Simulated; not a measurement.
Reactions of CH9BOSi2, SMILES `C[SiH2]BO[SiH3]`.

Calculated with an electronic-structure code (gas phase, PBE0-D4/def2-TZVP geometries, no zero-point term in ΔE). CCSD(T)/CBS is the MP2 limit (def2-TZVPP, def2-QZVPP) plus CCSD(T) − MP2 in def2-TZVPP, frozen cores. This one scheme is used for every species. DFT in def2-TZVPP. B3LYP here is the variant with VWN-RPA as its local correlation; programs differ in this. For Se outer-core shells are correlated without core-valence functions, which leaves a few kJ/mol of doubt a bond. Scalar relativity is left out up to krypton. Each species was taken in one conformer, which may not be the lowest.

```tsv
reaction	CCSD(T)/CBS(def2) (kJ/mol)
`C[SiH2]BO[SiH3]` → `CB[SiH](O)[SiH3]`	128
`C[SiH2]BO[SiH3]` + silanol → `[SiH3]OBO[SiH3]` + `C[SiH3]`	?
`C[SiH2]BO[SiH3]` + `C#CC(=O)S` → `C#CB[SiH2]C` + `O=C(S)O[SiH3]`	?
`C[SiH2]BO[SiH3]` → `COB[SiH2][SiH3]`	157
`C[SiH2]BO[SiH3]` + `O[SiH2][SiH2]F` → `O[SiH2]BO[SiH3]` + `C[SiH2][SiH2]F`	-4
`C[SiH2]BO[SiH3]` → `BO[SiH3]` + `C[SiH]`	207
`C[SiH2]BO[SiH3]` + `O[Si](O)(O)F` → `O[Si](O)(F)O[SiH3]` + `C[SiH2]BO`	?
`C[SiH2]BO[SiH3]` + H₂O → `C[SiH2]BO` + silanol	-2
`C[SiH2]BO[SiH3]` + `[OH][AlH2]` → `C[SiH2][AlH][OH]` + `BO[SiH3]`	-28
`C[SiH2]BO[SiH3]` + `C=C[Se]CO` → `O[SiH2]BO[SiH3]` + `C=C[Se]CC`	-134
```

Problem. Fill in the missing values. (An estimate is asked.)

Solution. The program gave: `C[SiH2]BO[SiH3]` + silanol → `[SiH3]OBO[SiH3]` + `C[SiH3]`: -173.6 kJ/mol; `C[SiH2]BO[SiH3]` + `C#CC(=O)S` → `C#CB[SiH2]C` + `O=C(S)O[SiH3]`: +48.8 kJ/mol; `C[SiH2]BO[SiH3]` + `O[Si](O)(O)F` → `O[Si](O)(F)O[SiH3]` + `C[SiH2]BO`: -25.4 kJ/mol.

Largest T1 diagnostic: 0.017, for `C#CC(=O)S`.

Wall-clock times of runs on species here (3 to 14 atoms): PBE0-D4/def2-TZVPP single point (22 runs), 0.2 to 9.5 s each on 2 to 4 threads, plus one NVIDIA H100 GPU for one of the runs; PBE0-D4/def2-TZVP vibrational analysis (15 runs), 0.8 s to 8.1 min each on 2 to 4 threads. They ran on various AMD EPYC, Arm Neoverse and Intel Xeon processors (where recorded). Some hosts and some GPUs were shared with other jobs. The program was a development build.
